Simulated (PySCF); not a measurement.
Isomers of C5H15PSi, one GFN2-xTB conformer each. Single-point energies are computed at PBE0/pcSseg-1 (PySCF, gas phase, no added dispersion term), electronic only.

Question: Rank them by PBE0/pcSseg-1 energy, lowest first (kJ/mol).
A. `[CH3:1][CH:2]([CH3:3])[P:4]([CH3:5])[CH2:6][SiH3:7]` with C1–C2–P4–C5 -63°, C2–P4–C6–Si7 176°
B. `[CH3:1][CH2:2][CH2:3][P:4]([CH3:5])[CH2:6][SiH3:7]` with C1–C2–C3–P4 174°, C2–C3–P4–C5 76°, C3–P4–C6–Si7 -176°
C. `[CH3:1][C:2]([CH3:3])([CH3:4])[CH2:5][SiH2:6][PH2:7]` with C2–C5–Si6–P7 178°, C5–Si6–P7–H 77° and 170°
D. `CP(C)[Si](C)(C)C`
E. `[CH3:1][SiH2:2][P:3]([CH3:4])[CH:5]([CH3:6])[CH3:7]` with C1–Si2–P3–C4 61°, Si2–P3–C5–C6 -170°

Answer: D (0.0), E (77.4), C (97.0), B (118.3), A (120.8).

Neighbours about 10 kJ/mol apart or less (CCCP(C)C[SiH3] and CC(C)P(C)C[SiH3]) can change places with a better method, another conformer or zero-point energy. GFN2-xTB itself gives, in the same order: 75.2, 30.5, 0.0, 32.8, 34.8. GFN2-xTB puts CC(C)(C)C[SiH2]P lowest instead; measured from each level's own lowest isomer, the values differ by up to 97.0 kJ/mol (CC(C)(C)C[SiH2]P: 0.0 against 97.0).

Which frontier levels, dipoles and rotational constants go with these structures?

| SMILES | HOMO (eV, PBE0/pcSseg-1) | LUMO (eV) | dipole (D) | A, B, C (MHz) |
| --- | --- | --- | --- | --- |
| CP(C)[Si](C)(C)C | -6.27 | 0.85 | 1.37 | 2030, 1247, 1118 |
| C[SiH2]P(C)C(C)C | -6.47 | 0.40 | 1.18 | 2816, 1071, 851.2 |
| CC(C)(C)C[SiH2]P | -7.31 | 0.54 | 1.38 | 3460, 747.8, 721.8 |
| CCCP(C)C[SiH3] | -6.53 | 0.76 | 1.45 | 4495, 677.9, 631.3 |
| CC(C)P(C)C[SiH3] | -6.53 | 0.75 | 1.47 | 3155, 925.4, 773.5 |

Cost: 5 timed runs behind this (PBE0/pcSseg-1 NMR shielding; inputs of 22 atoms) took 24 s to 2 min of wall time each (median 43 s), on one thread of AMD EPYC 9R45 or Arm Neoverse V1 (where recorded). Some hosts were shared with other jobs.
